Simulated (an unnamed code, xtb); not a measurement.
# Relative energy of two structures of C2H6BrGaO

Structure X: a singlet given by its coordinates. Structure Y: `[CH3][Ga]([Br])[CH2]O`, a singlet. Both are isolated molecules in the gas phase, relaxed with B3LYP/def2-SVP; the shapes shown needn't be the lowest conformers.

X (Å):

```yaml
atoms:
  - { symbol: C, position_ang: [-1.9904, 0.1268, 3.3232] }
  - { symbol: C, position_ang: [-0.2512, -1.4903, 0.6842] }
  - { symbol: Br, position_ang: [0.5221, -3.0087, 1.7167] }
  - { symbol: Ga, position_ang: [-0.4922, -0.0716, 2.0680] }
  - { symbol: O, position_ang: [0.8137, 1.1542, 2.2382] }
  - { symbol: H, position_ang: [-2.8530, 0.5818, 2.8095] }
  - { symbol: H, position_ang: [-1.6958, 0.7823, 4.1556] }
  - { symbol: H, position_ang: [-2.3081, -0.8485, 3.7220] }
  - { symbol: H, position_ang: [1.5648, 1.0698, 1.6381] }
  - { symbol: H, position_ang: [-1.1795, -1.8714, 0.2397] }
  - { symbol: H, position_ang: [0.4709, -1.2662, -0.1112] }
```

Close contacts (Å): C1–Ga4 1.96, C2–Br3 1.99, C2–Ga4 2.00, Br3–Ga4 3.13, Ga4–O5 1.80, C1–H6 1.10, C1–H7 1.10, C1–H8 1.10, C2–H10 1.10, C2–H11 1.10, O5–H9 0.97.

Y (Å):

```xyz
11

C    -0.5557    0.4136    2.7929
C    -1.5424   -0.1848   -0.7298
Br   -1.1588    3.1277    0.4014
Ga   -1.0503    0.8302    0.9288
O    -1.1922    0.4989   -1.9117
H    -1.2125    0.9692    3.4803
H     0.4791    0.7456    2.9754
H    -0.6287   -0.6627    3.0082
H    -2.6261   -0.4293   -0.6788
H    -1.0125   -1.1524   -0.7283
H    -1.4636    1.4246   -1.8201
```

**Question.** Which of the two would you expect CCSD(T)/def2-SVP + ΔMP2/def2-TZVPP electronic energies to favour?

**Answer.** Structure Y; the calculation gives E(Y) − E(X) = −0.178 eV.

The same difference at several levels:

```
                             level        geometry  E(Y) − E(X) (eV)  departure from the last row (eV)  job, with rough time for the two
                    B3LYP/def2-SVP  B3LYP/def2-SVP              −0.392                            −0.214                optimisation, 88 s
                       HF/def2-SVP  B3LYP/def2-SVP              −0.479                            −0.301           part of the CCSD(T) run
                      MP2/def2-SVP  B3LYP/def2-SVP              −0.276                            −0.098           part of the CCSD(T) run
                  CCSD(T)/def2-SVP  B3LYP/def2-SVP              −0.307                            −0.129                      single point
CCSD(T)/def2-SVP + ΔMP2/def2-TZVPP  B3LYP/def2-SVP              −0.178                                                  single point, 98 s
```

The levels shown agree on the order. The largest departure from CCSD(T)/def2-SVP + ΔMP2/def2-TZVPP is that of HF/def2-SVP, 0.301 eV. Levels run at GFN2-xTB geometries aren't shown. The last row adds to CCSD(T) the change of the MP2 difference between the two basis sets, here +0.129 eV.

With thermal terms from frequencies at re-optimised GFN2-xTB minima (ideal gas, soft modes damped towards free rotors, one conformer each, 298.15 K, 1 atm): on the last row, ΔE + ΔZPE = −0.131, ΔH = −0.133, ΔG = −0.140 eV.

The correlated steps freeze 21 core orbitals; the filled d shell of Br and Ga is correlated, in a basis made for valence electrons. Codes used: unnamed code, xtb 6.7.1; the last row on 2 threads of Intel(R) Xeon(R) Platinum 8259CL CPU @ 2.50GHz (Skylake/Cascade Lake) on a shared host.

Wall times with 11 atoms in the input: unnamed code (9 runs), 0.71 s to 2.7 min each. They ran on 2 threads of Intel Xeon Platinum 8259CL (Skylake/Cascade Lake). The times give a sense of scale. The machines were shared, and the unnamed code was a development build.
